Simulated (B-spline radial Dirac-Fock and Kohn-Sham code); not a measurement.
## X-ray scattering factor of Mt⁷⁵⁺

System: meitnerium as Mt⁷⁵⁺, configuration [Ar] 3d10 4s2 4p4 (predicted ground configuration).

Calculated with a radial B-spline solver, using relativistic Hartree-Fock (Dirac-Fock) wave functions, averaged over the configuration. f₀ is the Fourier transform of the spherical electron density, S the Waller-Hartree incoherent function, and s = sin θ/λ. The electron scattering factor follows from the Mott-Bethe formula f_e = 0.023934 Å⁻¹·(Z − f₀)/s².

```csv
s (Å⁻¹),f₀,S,f_e (Å)
0,34.000,0.000,–
0.05,33.988,0.012,718.134
0.1,33.953,0.049,179.619
0.15,33.893,0.110,79.893
0.2,33.811,0.196,44.989
0.25,33.706,0.304,28.834
0.3,33.578,0.435,20.057
0.35,33.427,0.587,14.765
0.4,33.256,0.760,11.330
0.45,33.063,0.952,8.975
0.5,32.850,1.162,7.290
0.6,32.367,1.632,5.095
0.7,31.814,2.157,3.770
0.8,31.198,2.727,2.910
0.9,30.527,3.330,2.319
1,29.810,3.956,1.895
1.1,29.055,4.596,1.581
1.2,28.272,5.242,1.342
1.4,26.653,6.529,1.006
1.6,25.013,7.781,0.785
1.8,23.401,8.978,0.632
2,21.856,10.112,0.521
2.5,18.415,12.658,0.347
3,15.618,14.813,0.248
3.5,13.353,16.653,0.187
4,11.480,18.271,0.146
5,8.622,21.073,0.096
6,6.778,23.412,0.068
```

f₀ starts at the number of electrons, 34, and has fallen to half at s ≈ 2.75 Å⁻¹. The sum of ⟨r²⟩ over the electrons is 0.6444 bohr². For an ion f_e diverges as s goes to zero, because of the net charge.
